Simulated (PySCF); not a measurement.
# Finite-field polarisability of Br(2+) (bromine, charge +2)

[Ar] 3d10 4s2 4p3, high-spin 4S determinant. Computed with PySCF 2.14 in aug-cc-pwCVDZ-PP with ECP10MDF, with scalar relativity through the core potential. Frozen: 3s2 3p6 3d10. Energy changes in a uniform field (μhartree):

```
axis  F (au)        HF       MP2      CCSD   CCSD(T)
   x  0.0049  -101.038   -97.597   -96.953   -97.030
   x  0.0098  -404.180  -390.419  -387.851  -388.162
```

(1) Derive α along x at CCSD(T) from the two fields.

(2) And the mean polarisability at each level?

A double-zeta set is small for polarisabilities.

Results:

(1) With ΔE = −αF²/2 − γF⁴/24, α = −(16 ΔE(F) − ΔE(2F))/(6F²) = 8.082 bohr³.

(2) HF 8.416, MP2 8.129, CCSD 8.076, CCSD(T) 8.082 bohr³.
